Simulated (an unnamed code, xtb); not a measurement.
One start relaxed at several levels (xtb for GFN2-xTB, else the unnamed code in def2-TZVPD; the unnamed code runs restricted): [GaHF3]−, start shape: square planar, trans F/F, F/H.

```xyz
5

Ga    -0.0028     0.0395    -0.0363
H     -0.0862     1.2015    -1.1029
F     -1.7577     0.3579     0.4478
F      0.0947    -1.3200     1.2116
F      1.7520    -0.2789    -0.5203
```
Charge -1, spin multiplicity 1.

The start has C2v symmetry, which a relaxation tends to keep; saddle points are then followed down their imaginary modes, and whether a run stops on one can hang on numerical noise. Bonds are judged by distance (1.2 times the sum of covalent radii, 1.32 for bridging hydrogen, 1.5 where pieces are held stiffly; atoms across a flat four-ring of two O, N, S or halogen bridges, and doubly bridged s-block atoms, are not joined).

```
level            first stationary point  lowering from it (kcal/mol)          final structure  point group  F–Ga bonds (Å)  Ga–H bonds (Å)  lowest mode (cm⁻¹)  rough cost (core-s, shared machine)
--------  -----------------------------  ---------------------------  -----------------------  -----------  --------------  --------------  ------------------  -----------------------------------
GFN2-xTB                        minimum                          0.0  same bonds, tetrahedral          C3v           1.790           1.510                 128                                    -
PBE       first-order saddle, 232i cm⁻¹                         30.9  same bonds, tetrahedral          C3v           1.834           1.590                 176                                  100
PBE0      first-order saddle, 247i cm⁻¹                         34.1  same bonds, tetrahedral          C3v           1.809           1.583                 186                                  200
```

GFN2-xTB: The run left the plane of its flat start without a push: numerical noise or an electronic solution of lower symmetry broke it.
